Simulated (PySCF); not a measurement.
## BeAt: energy against distance

Set-up: Be def2-SVPD, At def2-SVPD with ECP60; scalar-relativistic core potentials (PySCF 2.14). Energies in eV from Be + At in their ground configurations at the same level. State: ²Σ⁺ (doublet), unpaired electrons σ ↑.

All columns are HSE06. A positive dipole means Be(−)At(+).

```csv
R (Å),E (eV),μ (D),Mulliken charge on Be (basis-dependent),HOMO (eV),LUMO (eV),Mayer bond order,⟨S²⟩
1.981,-1.777,0.89,0.13,-5.27,-2.18,1.51,0.75
2.074,-2.204,0.56,0.21,-5.41,-2.33,1.38,0.75
2.166,-2.443,0.20,0.28,-5.55,-2.50,1.27,0.75
2.235,-2.529,-0.08,0.32,-5.66,-2.64,1.20,0.75
2.304,-2.556,-0.37,0.36,-5.77,-2.78,1.14,0.75
2.373,-2.537,-0.67,0.39,-5.87,-2.93,1.08,0.75
2.465,-2.458,-1.07,0.42,-6.00,-3.13,1.03,0.75
2.580,-2.299,-1.57,0.44,-6.15,-3.39,0.97,0.75
2.719,-2.057,-2.15,0.46,-6.31,-3.70,0.93,0.76
2.903,-1.699,-2.85,0.46,-6.46,-4.08,0.88,0.76
```

A fit through these points gives, at Re = 2.307 Å, μ = -0.38 D and dμ/dR = -4.26 D/Å; the reduced mass is 8.641 u.

Question: How strong is the fundamental in the double-harmonic approximation, I = 42.26·(dμ/dR)²/μred km/mol?

Answer: I = 42.26·(-4.26)²/8.641 = 88.8 km/mol at HSE06.

These are scalar-relativistic numbers at best; spin–orbit coupling would shift them, the dissociation energy most. The state is the lowest determinant that a PBE0 search found; another state may lie lower at other levels.
